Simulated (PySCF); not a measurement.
C₂H₆Mg (SMILES [CH3][Mg][CH3]), singlet, at a GFN2-xTB geometry that is strongly bent at Mg (the free molecule has a linear C–Mg–C axis and no dipole; all values below are for the bent structure). Base run: TPSS/def2-SVP (PySCF).

Here is a job for PySCF.
```python
from pyscf import gto, scf, dft

mol = gto.M(
    atom='''
Mg   -0.018199    0.669892    0.108341
C     1.435421   -0.143208   -1.211601
H     1.867308   -1.007684   -0.700534
H     2.253353    0.501908   -1.531633
H     0.928481   -0.511458   -2.106911
C    -1.415249   -0.594346    1.091739
H    -1.513737   -1.468458    0.442555
H    -2.412453   -0.188554    1.263506
H    -1.025595   -0.939138    2.052101
''',
    basis='def2-svp',
    charge=0,
    spin=0,
    verbose=4,
)

mf = dft.RKS(mol)
mf.xc = 'tpss'
mf.kernel()
```

Each row names what was changed in the base input (with any setting that the change needs).

| change | ΔE vs base (kcal/mol) | <S^2> | SCF cycles | dipole (D) |
|---|---|---|---|---|
| base | 0.000 | 0.000 | 9 | 2.96 |
| charge = 1; multiplicity = 4 | 281.7 | 3.756 | 10 | - |
| charge = 0; multiplicity = 5 | … | … | 10 | … |
| charge = 0; multiplicity = 3 | 61.02 | 2.006 | 10 | 3.09 |
| reference = unrestricted | 0.000 | 0.000 | 9 | 2.96 |
| charge = 2; multiplicity = 1 | … | 0.000 | 11 | - |
| charge = 1; multiplicity = 2 | 182.4 | 0.763 | 11 | - |
| charge = 1; multiplicity = 2; reference = restricted open-shell | 183.5 | 0.750 | 9 | - |
| charge = -1; multiplicity = 2 | -4.29 | 0.751 | 11 | - |

### Question
Some entries are withheld; supply them.

### Answer

- charge = 0; multiplicity = 5, ΔE vs base (kcal/mol): 188.2
- charge = 0; multiplicity = 5, <S^2>: 6.006
- charge = 0; multiplicity = 5, dipole (D): 5.14
- charge = 2; multiplicity = 1, ΔE vs base (kcal/mol): 539.4

Open shells are given as the SCF converged; they aren't shown to be the lowest states, and a large step between rows can be another state.

All states are at the same geometry, so the differences are vertical. Another spin state of an ion may lie lower. Anions depend strongly on diffuse functions, and one that lies above the neutral species isn't bound at this level. A row whose <S^2> is well above S(S+1) is a mixture of spin states.
